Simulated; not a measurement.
Reaction (formal exchange of groups at a C–N bond): `N#CN` + `C[SiH](F)Cl` → `C[Si](F)(Cl)C#N` + NH₃

Gas-phase electronic energies from the program, PBE0-D4/def2-TZVP geometries. CCSD(T)/CBS adds triple-zeta CCSD(T) − MP2 to the extrapolated MP2 energy (def2 sets, frozen cores). This one scheme is used for every species. Functionals use def2-TZVPP. HSE06 is defined as in plane-wave codes. One conformer a species, not always the lowest.

`N#CN`:

Cartesian coordinates in Å:
```
N 1.521 0.808 0.812
C 0.629 0.314 0.271
N -0.369 -0.260 -0.405
H -0.609 -1.193 -0.107
H -1.171 0.330 -0.572
```

`C[SiH](F)Cl`:

```xyz
8

C    -0.996   -0.177   -0.019
Si    0.821    0.123   -0.104
F     1.090    1.600   -0.640
Cl    1.651   -0.019    1.760
H    -1.443   -0.079   -1.011
H    -1.199   -1.183    0.356
H    -1.472    0.543    0.651
H     1.548   -0.808   -0.993
```

`C[Si](F)(Cl)C#N`:

Cartesian coordinates in Å:
```
C 0.494 -0.582 -1.017
Si -0.130 -0.162 0.654
F -1.247 -1.181 1.124
Cl 1.339 -0.127 2.049
C -0.925 1.504 0.661
N -1.400 2.551 0.616
H -0.328 -0.587 -1.736
H 1.235 0.153 -1.340
H 0.962 -1.569 -1.010
```

NH₃:

Z-matrix (Å, degrees):
```
N
H 1 1.013
H 1 1.013 2 107.1
H 1 1.013 2 107.1 3 -114.5
```

```json
{"level": "PBE0-D4", "ΔE (kJ/mol)": "-65.3", "difference from CCSD(T)/CBS": "21.1"}
{"level": "ωB97X-V", "ΔE (kJ/mol)": "-70.7", "difference from CCSD(T)/CBS": "15.7"}
{"level": "PBE-QIDH", "ΔE (kJ/mol)": "-72.5", "difference from CCSD(T)/CBS": "13.9"}
{"level": "r2SCANh", "ΔE (kJ/mol)": "-68.7", "difference from CCSD(T)/CBS": "17.7"}
{"level": "HSE06", "ΔE (kJ/mol)": "-62.0", "difference from CCSD(T)/CBS": "24.4"}
{"level": "RPA@PBE/def2-TZVPP", "ΔE (kJ/mol)": "-84.2", "difference from CCSD(T)/CBS": "2.2"}
{"level": "HF/def2-TZVPP", "ΔE (kJ/mol)": "-67.7", "difference from CCSD(T)/CBS": "18.7"}
{"level": "SCS-MP2/def2-QZVPP", "ΔE (kJ/mol)": "-87.7", "difference from CCSD(T)/CBS": "-1.3"}
{"level": "HF/CBS(def2)", "ΔE (kJ/mol)": "-68.5", "difference from CCSD(T)/CBS": "17.9"}
{"level": "CCSD/CBS(def2)", "ΔE (kJ/mol)": "-84.3", "difference from CCSD(T)/CBS": "2.1"}
{"level": "CCSD(T)/CBS", "ΔE (kJ/mol)": "-86.4", "difference from CCSD(T)/CBS": "0"}
```

Largest T1 diagnostic among the species: 0.014.

In def2-TZVPP, CCSD(T) changes the Hartree–Fock value by −16.4 kJ/mol (the triples alone add −2.1 kJ/mol) and MP2 changes it by −20.2 kJ/mol. The D4 term adds −5.6 kJ/mol with B3LYP and −3.3 kJ/mol with PBE0; it sums over pairs of atoms, weighted by their polarisabilities, and B3LYP, whose exchange is more repulsive, gets the larger term. Leaving LDA and LC-ωPBE aside and taking each functional with its dispersion term where it has one, the values, not all of them listed here, spread over 12.9 kJ/mol, from ωB97M-V to PBE-D4. LDA lies +11.0 kJ/mol from PBE without D4.

B3LYP here is the variant with VWN-RPA as its local correlation; programs differ in this.

CCSD(T)/CBS has its own doubt, a few kJ/mol and more with outer-core shells, so smaller differences from it don't rank the levels.

Wall-clock times of runs on species here (4 to 9 atoms): LC-wPBE/def2-TZVPP single point (3 runs), 0.75 to 3.7 s each on 2 to 4 threads; PBE-D4/def2-TZVPP single point (4 runs), 0.85 to 3.5 s each on 2 to 4 threads; CCSD(T)/def2-TZVPP single point (4 runs), 1.6 to 38 s each on 2 to 4 threads, plus one NVIDIA H100 GPU for one of the runs; wB97M-V/def2-TZVPP single point (4 runs), 1.9 to 16 s each on 2 to 4 threads; MP2/def2-QZVPP single point (2 runs), 7 to 17 s each on 2 threads, plus one NVIDIA H100 GPU for one of the runs; PBE0-D4/def2-TZVP vibrational analysis (4 runs), 7.5 s to 1.8 min each on 2 to 4 threads, plus one NVIDIA H100 GPU for one of the runs. They ran on AMD EPYC 7R13 or Arm Neoverse N1 (where recorded). Some hosts and some GPUs were shared, so the times are rough. The program was a development build.
